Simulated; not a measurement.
A set of 12 reactions (ligand exchange), with CCSD(T)/CBS values in kJ/mol:

```json
{"reaction": "`CSC[CH2][AlH2]` + `[SiH3][AlH][SH]` → `[AlH2][S][AlH][SiH3]` + `CCSC`", "ΔE": "-99.4"}
{"reaction": "`O[Si](O)(O)O` + `[OH][GaH2]` → `O[Si](O)(O)[O][GaH2]` + H₂O", "ΔE": "-29.6"}
{"reaction": "`F[SiH](F)S` + `[CH3][AlH][OH]` → `[CH3][AlH][O][SiH](F)F` + H₂S", "ΔE": "-91.5"}
{"reaction": "`F/C=N/[SiH2]F` + `NC[SiH3]` → `F[SiH2]NC[SiH3]` + `N=CF`", "ΔE": "-3.6"}
{"reaction": "`[OH][Al]([F])[SiH3]` + CH₃OH → `C[O][Al]([OH])[F]` + SiH₄", "ΔE": "-117.3"}
{"reaction": "`BO[SiH2]F` + `CN[SiH2][SiH3]` → `BN(C)[SiH2][SiH3]` + `O[SiH2]F`", "ΔE": "-21.1"}
{"reaction": "`[SiH3][AlH][Al]1[CH2][CH2]1` + PH₃ → `[SiH3][AlH][PH2]` + `[CH2]1[CH2][AlH]1`", "ΔE": "-15.8"}
{"reaction": "`[SiH3][CH2][AlH][SiH3]` + PH₃ → `[SiH3][AlH][PH2]` + `C[SiH3]`", "ΔE": "-44.7"}
{"reaction": "`[NH2][In]([F])[F]` + HCl → `[F][In]([F])[Cl]` + NH₃", "ΔE": "-87.7"}
{"reaction": "`PO[AsH2]` + `NCS` → `NCSP` + `O[AsH2]`", "ΔE": "-42.2"}
{"reaction": "`[OH][Ga]([SH])[Br]` + CH₃OH → `C[O][Ga]([SH])[Br]` + H₂O", "ΔE": "-7.7"}
{"reaction": "`BN[SiH2]CO` + `OB1CO1` → `BOB1CO1` + `N[SiH2]CO`", "ΔE": "16.4"}
```

Gas-phase electronic energies from the program, PBE0-D4/def2-TZVP geometries. CCSD(T)/CBS is the MP2 limit (def2-TZVPP, def2-QZVPP) plus CCSD(T) − MP2 in def2-TZVPP, frozen cores. This one scheme is used for every species. DFT in def2-TZVPP. B3LYP here is the variant with VWN-RPA as its local correlation; programs differ in this. def2 core potentials past Kr. For As, Br, Ga, In outer-core shells are correlated without core-valence functions, which leaves a few kJ/mol of doubt a bond. Scalar relativity is left out up to krypton. Each species was taken in one conformer, which may not be the lowest. Close contacts that the SMILES don't draw, and that count in the energies: Al···S 2.49 Å in `CSC[CH2][AlH2]`; H···Al 2.01 Å in `[AlH2][S][AlH][SiH3]`; Ga···O 2.20 Å in `O[Si](O)(O)[O][GaH2]`.

(1) Give the mean, mean absolute and largest difference (level minus CCSD(T)/CBS, kJ/mol) for: PBE-D4, PBE0-D4, B2PLYP, PBE, r2SCAN, PBE0, B3LYP, HF/def2-TZVPP, MP2/def2-TZVPP, CCSD/def2-TZVPP, CCSD(T)/def2-TZVPP, HF/def2-QZVPP, HF/CBS(def2), CCSD/CBS(def2). (Estimate.)

The largest T1 diagnostic in the set is 0.017, for `[SiH3][AlH][Al]1[CH2][CH2]1` (customary mark 0.02).

CCSD(T)/CBS is a level of theory with its own doubt, and the functionals carry their triple-zeta basis error, so these figures describe this set and don't rank the functionals.

Results:

(1) The calculation gave: 
```csv
level,mean,mean absolute,largest
PBE-D4,4.7,9.0,22.6
PBE0-D4,2.1,6.0,16.4
B2PLYP,2.2,4.0,11.3
PBE,6.5,10.3,23.7
r2SCAN,1.2,4.9,-10.8
PBE0,3.7,7.5,17.2
B3LYP,4.6,6.0,18.9
HF/def2-TZVPP,0.4,13.8,26.2
MP2/def2-TZVPP,-0.9,2.7,-11.4
CCSD/def2-TZVPP,1.1,3.0,-6.7
CCSD(T)/def2-TZVPP,1.0,2.0,5.6
HF/def2-QZVPP,0.3,14.6,27.6
HF/CBS(def2),0.2,14.8,27.8
CCSD/CBS(def2),0.1,2.3,4.3
```

Wall times of runs on species here (2 to 15 atoms): PBE-D4/def2-TZVPP single point (44 runs), 0.2 to 8.5 s each on 2 to 4 threads, plus one NVIDIA H100 GPU for one of the runs; PBE0-D4/def2-TZVPP single point (44 runs), 0.2 to 14 s each on 2 to 4 threads, plus one NVIDIA H100 GPU for one of the runs; CCSD(T)/def2-QZVPP single point (11 runs), 0.95 s to 5.7 min each on 2 threads, plus one NVIDIA H100 GPU for 3 of the runs; PBE0-D4/def2-TZVP relaxation (44 runs), 0.6 s to 3.1 min each on 2 to 4 threads, plus one NVIDIA H100 GPU for 2 of the runs; CCSD(T)/def2-TZVPP single point (44 runs), 0.25 s to 18 min each on 2 to 4 threads, plus one NVIDIA H100 GPU for 4 of the runs; PBE0-D4/def2-TZVP vibrational analysis (39 runs), 0.8 s to 4.5 min each on 2 to 4 threads, plus one NVIDIA H100 GPU for 2 of the runs. They ran on various AMD EPYC, Arm Neoverse and Intel Xeon processors (where recorded). Some hosts and some GPUs were shared, and the program was a development build.
